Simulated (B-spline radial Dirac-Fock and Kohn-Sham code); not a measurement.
**Dipole and non-dipole photoemission parameters of Po⁴⁺ 4d3/2**

System: polonium as Po⁴⁺, configuration [Xe] 4f14 5d10 6s2; threshold 538.7 eV (orbital energy of the model). The computed values come from a B-spline atomic structure program: Dirac-Hartree-Slater photoionisation with a Latter tail; cross sections with all multipoles, angular parameters from the dipole term and its interference with E2.

For linearly polarised light dσ/dΩ = σ/(4π) [1 + β P₂(cos θ) + (δ + γ cos²θ) sin θ cos φ], with θ from the polarisation vector and φ the angle between the beam and the projection of the electron momentum on the plane normal to the polarisation.

```
hν (eV)  σ (kb)       β       γ      δ
    600     205  -0.591   0.005  0.044
    742     229  -0.221  -0.062  0.178
    762     229  -0.150  -0.027  0.172
    800     228  -0.024   0.036  0.157
    848     224   0.116   0.101  0.135
    879     221   0.196   0.132  0.121
   1170     175   0.696   0.161  0.035
 1253.6     162   0.785   0.132  0.024
 1486.9     128   0.966   0.049  0.009
   1670     107   1.064  -0.001  0.006
   1820    92.6   1.125  -0.029  0.007
   1890    86.7   1.150  -0.039  0.008
   2000    78.3   1.183  -0.049  0.009
   2570       ?       ?       ?      ?
   5400    8.13   1.396   0.515  0.071
   5560    7.51   1.394   0.550  0.073
 9251.7    1.76   1.315   1.241  0.124
  11200   0.981   1.264   1.528  0.152
```

Problem. Give the values at 2570 eV.

Solution. σ = 47.9 kb, β = 1.298, γ = -0.038, δ = 0.021.
